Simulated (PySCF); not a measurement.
C₄NiO₄, triplet, at a GFN2-xTB geometry (such geometries of metal compounds can be far from the true shape) (the multiplicity is a formal guess); DF-TPSS/6-31G (PySCF).

Input for PySCF:
```python
from pyscf import gto, scf, dft

mol = gto.Mole()
mol.atom = '''
    Ni    0.00716958   -0.10500143    0.01268460
    O     0.22122403    1.62077870   -2.32824685
    C     0.20544043    0.89508940   -1.43958209
    O     0.43859388   -1.16884035    2.72846362
    C     0.32501575   -1.06946072    1.58641306
    O    -0.23381663   -1.83020528   -2.36616662
    C    -0.15307730   -1.44864736   -1.28221529
    O    -0.47403876    2.08179512    1.88096077
    C    -0.34678697    1.17498776    1.18950829
'''
mol.basis = '6-31g'
mol.spin = 2
mol.verbose = 4
mol.symmetry = True
mol.build()

mf = dft.UKS(mol)
mf.xc = 'tpss'
mf.irrep_nelec = {'A': (23, 22), 'B': (20, 19)}
mf = mf.density_fit(auxbasis='def2-universal-jkfit')
mf.kernel()
mf.analyze()
```

The log (banner, timings and long lists left out):

```
PySCF version 2.14.0

[INPUT] verbose = 4
[INPUT] num. atoms = 9
[INPUT] num. electrons = 84
[INPUT] charge = 0
[INPUT] spin (= nelec alpha-beta = 2S) = 2
[INPUT] symmetry True subgroup None
[INPUT] Mole.unit = angstrom
[INPUT] Symbol           X                Y                Z      unit          X                Y                Z       unit  Magmom
[...]
nuclear repulsion = 612.213962286049
point group symmetry = C2
symmetry origin: [-3.14954352e-09 -8.99869512e-10 -4.49934820e-10]
symmetry axis x: [0.00831183 0.12048736 0.99268006]
symmetry axis y: [ 0.99767566  0.06614311 -0.01638183]
symmetry axis z: [ 0.06763275 -0.9905089   0.11965753]
num. orbitals of irrep A = 51
num. orbitals of irrep B = 48
number of shells = 51
number of NR pGTOs = 266
number of NR cGTOs = 99
basis = 6-31g
ecp = {}

******** <class 'pyscf.df.df_jk.DFSymAdaptedUKS'> ********
method = DFSymAdaptedUKS
initial guess = minao
damping factor = 0
level_shift factor = 0
DIIS = <class 'pyscf.scf.diis.CDIIS'>
diis_start_cycle = 1
diis_space = 8
diis_damp = 0
SCF conv_tol = 1e-09
SCF conv_tol_grad = None
SCF max_cycles = 50
direct_scf = False
number electrons alpha = 43  beta = 41
irrep_nelec {'A': (23, 22), 'B': (20, 19)}
XC library pyscf.dft.libxc version 7.1.2
    S. Lehtola, C. Steigemann, M. J. T. Oliveira, and M. A. L. Marques,  SoftwareX 7, 1–5 (2018)
XC functionals = tpss
    J. Tao, J. P. Perdew, V. N. Staroverov, and G. E. Scuseria,  Phys. Rev. Lett. 91, 146401 (2003)
    J. P. Perdew, J. Tao, V. N. Staroverov, and G. E. Scuseria,  J. Chem. Phys. 120, 6898 (2004)
    J. Tao, J. P. Perdew, V. N. Staroverov, and G. E. Scuseria,  Phys. Rev. Lett. 91, 146401 (2003)
    J. P. Perdew, J. Tao, V. N. Staroverov, and G. E. Scuseria,  J. Chem. Phys. 120, 6898 (2004)
radial grids:
    Treutler-Ahlrichs [JCP 102, 346 (1995); DOI:10.1063/1.469408] (M4) radial grids

becke partition: Becke, JCP 88, 2547 (1988); DOI:10.1063/1.454033
pruning grids: <function nwchem_prune>
grids dens level: 3
symmetrized grids: True
atomic radii adjust function: <function treutler_atomic_radii_adjust>
small_rho_cutoff = 0
Freeze 84 electrons in irreps ['A', 'B']
    0 free electrons in irreps
Set gradient conv threshold to 3.16228e-05
tot grids = 133440
init E= -1961.83448780817

cycle= 1 E= -1935.77276991457  delta_E= 26.1  |g|= 5.16  |ddm|= 4.45
cycle= 2 E= -1843.46447526644  delta_E= 92.3  |g|= 7.86  |ddm|= 73.3

cycle= 3 E= -1950.10328000403  delta_E= -107  |g|=  5.3  |ddm|= 73.4

cycle= 4 E= -1939.01275864405  delta_E= 11.1  |g|= 5.41  |ddm|= 5.23

cycle= 5 E= -1940.66195965254  delta_E= -1.65  |g|= 5.51  |ddm|= 1.48

cycle= 6 E= -1940.15941179068  delta_E= 0.503  |g|= 5.45  |ddm|= 0.457

cycle= 7 E= -1940.55071272767  delta_E= -0.391  |g|= 5.53  |ddm|= 0.119

cycle= 8 E= -1946.45089355933  delta_E= -5.9  |g|= 6.23  |ddm|= 1.07

cycle= 9 E= -1941.32579412126  delta_E= 5.13  |g|= 5.61  |ddm|= 1.24

cycle= 10 E= -1942.21580695147  delta_E= -0.89  |g|=  5.8  |ddm|= 0.411

cycle= 11 E= -1918.46348806568  delta_E= 23.8  |g|=  8.3  |ddm|= 18.5

cycle= 12 E= -1949.32264268315  delta_E= -30.9  |g|=  5.5  |ddm|= 14.5

cycle= 13 E= -1951.18994528419  delta_E= -1.87  |g|= 4.99  |ddm|= 6.53

cycle= 14 E= -1954.73909648812  delta_E= -3.55  |g|= 4.18  |ddm|= 2.94

cycle= 15 E= -1951.53352077674  delta_E= 3.21  |g|= 4.64  |ddm|= 2.98

cycle= 16 E= -1958.47357339764  delta_E= -6.94  |g|= 2.94  |ddm|= 2.67

cycle= 17 E= -1956.14106874569  delta_E= 2.33  |g|= 3.52  |ddm|= 2.51

cycle= 18 E= -1959.13593881276  delta_E= -2.99  |g|= 2.67  |ddm|= 2.25

cycle= 19 E= -1935.52831564167  delta_E= 23.6  |g|= 5.05  |ddm|=  4.7

cycle= 20 E= -1957.77768650819  delta_E= -22.2  |g|= 3.35  |ddm|= 4.99

cycle= 21 E= -1958.24941370791  delta_E= -0.472  |g|= 2.99  |ddm|= 1.42

cycle= 22 E= -1959.29160436084  delta_E= -1.04  |g|= 2.63  |ddm|= 1.01

cycle= 23 E= -1958.82001908783  delta_E= 0.472  |g|= 2.83  |ddm|= 0.427

cycle= 24 E= -1959.07691080589  delta_E= -0.257  |g|= 2.72  |ddm|= 0.233

cycle= 25 E= -1959.03518467059  delta_E= 0.0417  |g|= 2.72  |ddm|= 0.354

cycle= 26 E= -1959.20012662592  delta_E= -0.165  |g|= 2.71  |ddm|= 0.484

cycle= 27 E= -1957.82063193895  delta_E= 1.38  |g|= 3.24  |ddm|= 1.45

cycle= 28 E= -1936.29425543769  delta_E= 21.5  |g|= 4.97  |ddm|= 4.63

cycle= 29 E= -1958.16669361165  delta_E= -21.9  |g|= 3.08  |ddm|= 4.56

cycle= 30 E= -1957.39604821988  delta_E= 0.771  |g|= 3.38  |ddm|= 0.865

cycle= 31 E= -1957.25012514022  delta_E= 0.146  |g|= 3.46  |ddm|= 0.332

cycle= 32 E= -1957.50143205802  delta_E= -0.251  |g|=  3.4  |ddm|= 0.285

cycle= 33 E= -1957.63747492114  delta_E= -0.136  |g|= 3.35  |ddm|= 0.554

cycle= 34 E= -1957.64463207567  delta_E= -0.00716  |g|= 3.31  |ddm|= 0.354

cycle= 35 E= -1957.79068612488  delta_E= -0.146  |g|=  3.3  |ddm|= 0.617

cycle= 36 E= -1957.97127393096  delta_E= -0.181  |g|= 3.23  |ddm|= 1.13

cycle= 37 E= -1933.56651891409  delta_E= 24.4  |g|= 5.28  |ddm|= 5.36

cycle= 38 E= -1958.72634759803  delta_E= -25.2  |g|= 2.85  |ddm|= 5.22

cycle= 39 E= -1956.80497327813  delta_E= 1.92  |g|= 3.45  |ddm|=  1.4

cycle= 40 E= -1959.0085552684  delta_E= -2.2  |g|= 2.73  |ddm|= 1.49

cycle= 41 E= -1958.92872385017  delta_E= 0.0798  |g|= 2.82  |ddm|= 0.474

cycle= 42 E= -1958.93723862398  delta_E= -0.00851  |g|= 2.79  |ddm|= 0.177

cycle= 43 E= -1958.26757682607  delta_E= 0.67  |g|= 3.05  |ddm|= 1.34

cycle= 44 E= -1959.229047164  delta_E= -0.961  |g|=  2.6  |ddm|= 1.16

cycle= 45 E= -1957.9241002923  delta_E=  1.3  |g|= 2.91  |ddm|= 2.15

cycle= 46 E= -1933.37045875758  delta_E= 24.6  |g|= 5.27  |ddm|= 4.94

cycle= 47 E= -1959.23897297152  delta_E= -25.9  |g|= 2.61  |ddm|= 4.83

cycle= 48 E= -1959.31293985584  delta_E= -0.074  |g|= 2.63  |ddm|= 0.87

cycle= 49 E= -1959.13366769159  delta_E= 0.179  |g|= 2.59  |ddm|= 1.14

cycle= 50 E= -1959.14510519656  delta_E= -0.0114  |g|= 2.48  |ddm|= 0.681
SCF not converged.
SCF energy = -1959.14510519656 after 50 cycles  <S^2> = 2.0953366  2S+1 = 3.0628984
**** SCF Summaries ****
[...]
Total Energy =                       -1959.145105196559598
[...]
beta  MO #6 (B #3), energy= -18.8707855031099 occ= 1
beta  MO #7 (A #4), energy= -18.8707778962555 occ= 1
beta  MO #8 (B #4), energy= -18.8208058303401 occ= 1
beta  MO #9 (A #5), energy= -18.8207839843155 occ= 1
beta  MO #10 (B #5), energy= -10.0706045143931 occ= 1
beta  MO #11 (A #6), energy= -10.0705911131639 occ= 1
beta  MO #12 (B #6), energy= -9.8738263534553 occ= 1
beta  MO #13 (A #7), energy= -9.87382454062883 occ= 1
beta  MO #14 (A #8), energy= -4.3079107532159 occ= 1
beta  MO #15 (B #7), energy= -2.90880375408968 occ= 1
beta  MO #16 (A #9), energy= -2.9084811481857 occ= 1
beta  MO #17 (B #8), energy= -2.90605561120885 occ= 1
beta  MO #18 (A #10), energy= -1.07059848001519 occ= 1
beta  MO #19 (B #9), energy= -1.06984984750225 occ= 1
beta  MO #20 (B #10), energy= -0.95348951645307 occ= 1
beta  MO #21 (A #11), energy= -0.953455638447719 occ= 1
beta  MO #22 (B #11), energy= -0.653375999619165 occ= 1
beta  MO #23 (A #12), energy= -0.65302784947369 occ= 1
beta  MO #24 (A #13), energy= -0.603034065260688 occ= 1
beta  MO #25 (A #14), energy= -0.596161018438479 occ= 1
beta  MO #26 (B #12), energy= -0.594859286020603 occ= 1
beta  MO #27 (A #15), energy= -0.551967995617134 occ= 1
beta  MO #28 (B #13), energy= -0.503761515295672 occ= 1
beta  MO #29 (A #16), energy= -0.451214734731248 occ= 1
beta  MO #30 (B #14), energy= -0.430726070255179 occ= 1
beta  MO #31 (A #17), energy= -0.429345017389138 occ= 1
beta  MO #32 (B #15), energy= -0.422852581290301 occ= 1
beta  MO #33 (A #18), energy= -0.409515867725067 occ= 1
beta  MO #34 (B #16), energy= -0.389844610284096 occ= 1
beta  MO #35 (A #19), energy= -0.385315657369088 occ= 1
beta  MO #36 (B #17), energy= -0.362874477548622 occ= 1
beta  MO #37 (A #20), energy= -0.330225832671843 occ= 1
beta  MO #38 (B #18), energy= -0.314251464347103 occ= 1
beta  MO #39 (A #21), energy= -0.307122738331753 occ= 1
beta  MO #40 (A #22), energy= -0.280863882449974 occ= 1
beta  MO #41 (B #19), energy= -0.271187806209639 occ= 1
beta  MO #42 (B #20), energy= -0.221232481078308 occ= 0
beta  MO #43 (B #21), energy= -0.153256108428667 occ= 0
beta  MO #44 (A #23), energy= -0.104407732760658 occ= 0
beta  MO #45 (A #24), energy= -0.0717438906144867 occ= 0
beta  MO #46 (B #22), energy= -0.0406405588561496 occ= 0
beta  MO #47 (B #23), energy= -0.0230789966366918 occ= 0
beta  MO #48 (A #25), energy= 0.00238100716031209 occ= 0
beta  MO #49 (A #26), energy= 0.0203483552850869 occ= 0
beta  MO #50 (A #27), energy= 0.0397781132921966 occ= 0
beta  MO #51 (B #24), energy= 0.0531843747941174 occ= 0
beta  MO #52 (B #25), energy= 0.0626757655490908 occ= 0
beta  MO #53 (A #28), energy= 0.0800688630046622 occ= 0
beta  MO #54 (B #26), energy= 0.0936541553512011 occ= 0
beta  MO #55 (A #29), energy= 0.132085427488573 occ= 0
beta  MO #56 (B #27), energy= 0.167230853268074 occ= 0
beta  MO #57 (A #30), energy= 0.292042702504884 occ= 0
beta  MO #58 (B #28), energy= 0.319746378314121 occ= 0
beta  MO #59 (B #29), energy= 0.406693245319597 occ= 0
beta  MO #60 (A #31), energy= 0.46688089884785 occ= 0
beta  MO #61 (A #32), energy= 0.473827414363741 occ= 0
beta  MO #62 (B #30), energy= 0.509888753496923 occ= 0
beta  MO #63 (A #33), energy= 0.523877660990944 occ= 0
beta  MO #64 (A #34), energy= 0.603322215169984 occ= 0
beta  MO #65 (B #31), energy= 0.632705192199347 occ= 0
beta  MO #66 (A #35), energy= 0.641603515139199 occ= 0
beta  MO #67 (B #32), energy= 0.659194948620738 occ= 0
beta  MO #68 (B #33), energy= 0.675284461625798 occ= 0
beta  MO #69 (A #36), energy= 0.695180303749812 occ= 0
beta  MO #70 (B #34), energy= 0.717901760558901 occ= 0
beta  MO #71 (A #37), energy= 0.752079791662845 occ= 0
beta  MO #72 (B #35), energy= 0.763198742982118 occ= 0
beta  MO #73 (A #38), energy= 0.813196214446996 occ= 0
beta  MO #74 (A #39), energy= 0.847459252585595 occ= 0
beta  MO #75 (B #36), energy= 0.849200685649736 occ= 0
beta  MO #76 (B #37), energy= 0.88878874558241 occ= 0
beta  MO #77 (A #40), energy= 0.898645982728799 occ= 0
beta  MO #78 (B #38), energy= 0.902981877047047 occ= 0
beta  MO #79 (A #41), energy= 0.92281018427292 occ= 0
beta  MO #80 (A #42), energy= 0.944172322027869 occ= 0
beta  MO #81 (B #39), energy= 0.972847578652932 occ= 0
beta  MO #82 (A #43), energy= 0.987855573100755 occ= 0
beta  MO #83 (B #40), energy= 1.00122280031246 occ= 0
beta  MO #84 (A #44), energy= 1.00699037366047 occ= 0
beta  MO #85 (B #41), energy= 1.02441094852113 occ= 0
beta  MO #86 (B #42), energy= 1.1016144897543 occ= 0
beta  MO #87 (A #45), energy= 1.11017289493222 occ= 0
beta  MO #88 (B #43), energy= 1.15621038767175 occ= 0
beta  MO #89 (B #44), energy= 1.40294951554616 occ= 0
beta  MO #90 (A #46), energy= 1.42314780411012 occ= 0
beta  MO #91 (A #47), energy= 1.53651980071578 occ= 0
beta  MO #92 (B #45), energy= 1.62552443983445 occ= 0
beta  MO #93 (A #48), energy= 1.6586872492225 occ= 0
beta  MO #94 (A #49), energy= 1.76785092974118 occ= 0
beta  MO #95 (B #46), energy= 1.85149350598486 occ= 0
beta  MO #96 (A #50), energy= 1.91651717878996 occ= 0
beta  MO #97 (B #47), energy= 2.03705343651789 occ= 0
beta  MO #98 (B #48), energy= 2.15256807017123 occ= 0
beta  MO #99 (A #51), energy= 2.15886958401701 occ= 0
 ** Mulliken pop alpha/beta on meta-lowdin orthogonal AOs **
 ** Mulliken pop       alpha | beta **
In total            43.00000 | 41.00000
 ** Mulliken atomic charges   ( Nelec_alpha | Nelec_beta ) **
charge of  0Ni =     -0.60656  (    14.36633     14.24023 )
charge of  1O =      0.23695  (     3.88603      3.87701 )
charge of  2C =     -0.51883  (     3.51012      3.00871 )
charge of  3O =      0.16640  (     3.97023      3.86337 )
charge of  4C =      0.41876  (     2.95045      2.63079 )
charge of  5O =      0.16640  (     3.97023      3.86337 )
charge of  6C =      0.41876  (     2.95045      2.63079 )
charge of  7O =      0.23695  (     3.88603      3.87701 )
charge of  8C =     -0.51883  (     3.51012      3.00871 )
Dipole moment(X, Y, Z, Debye):  0.55159, -8.07827,  0.97589
```

Convergence was not reached.
